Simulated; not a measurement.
`ClC[SiH2][SnH3]` + `C#C[SeH]` → `ClC[SiH2][SeH]` + `C#[C][SnH3]`  (redistribution)

Computed with an electronic-structure code on PBE0-D4/def2-TZVP structures; ΔE is electronic, products minus reactants. CCSD(T)/CBS adds triple-zeta CCSD(T) − MP2 to the extrapolated MP2 energy (def2 sets, frozen cores). Functionals use def2-TZVPP. B3LYP here is the variant with VWN-RPA as its local correlation; programs differ in this. def2 core potentials past Kr. For Se, Sn outer-core shells are correlated without core-valence functions, which leaves a few kJ/mol of doubt a bond. Scalar relativity is left out up to krypton. One conformer a species, not always the lowest.

```tsv
level	ΔE (kcal/mol)	difference from CCSD(T)/CBS
PBE-D4	-18.4	5.1
r2SCAN-D4	-21.6	1.9
PBE0-D4	-20.2	3.3
B3LYP-D4	-20.8	2.7
ωB97X-V	-22.4	1.1
ωB97M-V	-22.9	0.6
B2PLYP	-22.8	0.7
PBE	-18.8	4.7
r2SCAN	-21.7	1.8
PBE0	-20.6	2.9
B3LYP	-21.5	2.0
HF/def2-TZVPP	-27.2	-3.7
MP2/def2-TZVPP	-24.1	-0.6
SCS-MP2/def2-TZVPP	-24.4	-0.9
CCSD/def2-TZVPP	-23.9	-0.4
CCSD(T)/def2-TZVPP	-23.5	0.0
HF/def2-QZVPP	-27.3	-3.8
MP2/def2-QZVPP	-24.2	-0.7
SCS-MP2/def2-QZVPP	-24.5	-1.0
HF/CBS(def2)	-27.3	-3.8
MP2/CBS(def2)	-24.1	-0.6
CCSD/CBS(def2)	-23.9	-0.4
CCSD(T)/CBS	-23.5	0
```

Largest T1 diagnostic among the species: 0.014.

In def2-TZVPP, CCSD(T) changes the Hartree–Fock value by +3.6 kcal/mol (the triples alone add +0.3 kcal/mol) and MP2 changes it by +3.1 kcal/mol. From PBE to PBE0 (25 % exact exchange), in def2-TZVPP and without D4, ΔE moves by −1.8 kcal/mol.

CCSD(T)/CBS has its own doubt, a few kJ/mol and more with outer-core shells, so smaller differences from it don't rank the levels.

Wall times of runs on species here (5 to 11 atoms): PBE-D4/def2-TZVPP single point (4 runs), 1.5 to 2.4 s each on 2 to 4 threads; CCSD(T)/def2-TZVPP single point (4 runs), 7 s to 2.9 min each on 2 to 4 threads, plus one NVIDIA H100 GPU for one of the runs. They ran on various AMD EPYC and Arm Neoverse processors (where recorded). Some hosts and some GPUs were shared, so the times are rough. The program was a development build.
